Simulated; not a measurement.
The numbers below are computed, except where a source is named.
Question: All-electron atom: the francium ion Fr+ in [Rn]. Code: a radial shooting solver on a logarithmic mesh with Libxc functionals. Model: Dirac Kohn-Sham, exchange-only LDA, spin-unpolarised, spherical densities, point nucleus.

Spin-orbit splittings of the eigenvalues, e(l+1/2) - e(l-1/2), with zeta = 2 splitting/(2l+1) and mean radii in bohr:

| shell | occ. | splitting (eV) | zeta (eV) | <r> j=l-1/2 | <r> j=l+1/2 |
|---|---|---|---|---|---|
| 2p | 6 | 2907 | 1938 | 0.05012 | 0.05968 |
| 3p | 6 | 659.5 | 439.7 | 0.1507 | 0.1680 |
| 3d | 10 | 137.5 | 54.99 | 0.1453 | 0.1505 |
| 4p | 6 | 167.1 | 111.4 | 0.3497 | 0.3853 |
| 4d | 10 | 31.08 | 12.43 | 0.3853 | 0.3963 |
| 4f | 14 | 7.619 | 2.177 | 0.3946 | 0.4003 |
| 5p | 6 | ? | ? | 0.7888 | 0.8724 |
| 5d | 10 | 4.981 | 1.992 | 1.018 | 1.051 |
| 6p | 6 | 4.621 | 3.081 | 2.051 | 2.344 |

Estimate the 5p splitting.

Answer: 36.04 eV (zeta = 24.03 eV).

Run time: the run behind this needed 0.24 s of wall time on one thread (processor not recorded).
